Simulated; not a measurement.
Calculated with an electronic-structure code (gas phase, PBE0-D4/def2-TZVP geometries, no zero-point term in ΔE). CCSD(T)/CBS adds triple-zeta CCSD(T) − MP2 to the extrapolated MP2 energy (def2 sets, frozen cores). DFT in def2-TZVPP. B3LYP here is the variant with VWN-RPA as its local correlation; programs differ in this. Elements past krypton have def2 core potentials. For Sn outer-core shells are correlated without core-valence functions, which leaves a few kJ/mol of doubt a bond. One conformer a species, not always the lowest. Close contacts that the SMILES don't draw, and that count in the energies: H···Al 1.96 Å in `[AlH2][SiH2][CH2][SnH3]`.

`[AlH2][SiH2][CH2][SnH3]` + `BB(N)[SiH3]` → `B[B]([SiH3])[SnH3]` + `NC[SiH2][AlH2]`  (redistribution)

```tsv
level	ΔE (eV)
PBE-D4	1.98
r2SCAN-D4	2.03
B3LYP-D4	2.02
PBE	1.94
r2SCAN	2.03
SCS-MP2/def2-TZVPP	2.11
SCS-MP2/def2-QZVPP	2.11
HF/CBS(def2)	1.95
```

Problem. What does CCSD(T)/CBS give? (Estimate.)

Solution. The program gave: +2.07 eV. The listed levels differ from it by -0.09, -0.04, -0.05, -0.13, -0.04, 0.04, 0.04, -0.12 eV.

Largest T1 diagnostic among the species: 0.016.

The D4 term adds +0.07 eV with B3LYP and +0.03 eV with PBE0; it sums over pairs of atoms, weighted by their polarisabilities, and B3LYP, whose exchange is more repulsive, gets the larger term. From PBE to PBE0 (25 % exact exchange), in def2-TZVPP and without D4, ΔE moves by +0.05 eV. In def2-TZVPP, CCSD(T) changes the Hartree–Fock value by +0.12 eV (the triples alone add +0.03 eV) and MP2 changes it by +0.21 eV.

CCSD(T)/CBS has its own doubt, a few kJ/mol and more with outer-core shells, so smaller differences from it don't rank the levels.

Wall-clock times of runs on species here (11 to 13 atoms): PBE-D4/def2-TZVPP single point (4 runs), 2 to 3.6 s each; r2SCAN-D4/def2-TZVPP single point (4 runs), 2.8 to 6 s each; PBE0-D4/def2-TZVP relaxation (4 runs), 24 to 56 s each; PBE0-D4/def2-TZVP vibrational analysis (2 runs), 98 s to 4 min each. They ran on 2 to 4 threads of various Arm Neoverse and Intel Xeon processors (where recorded). Some hosts were shared, and the program was a development build.
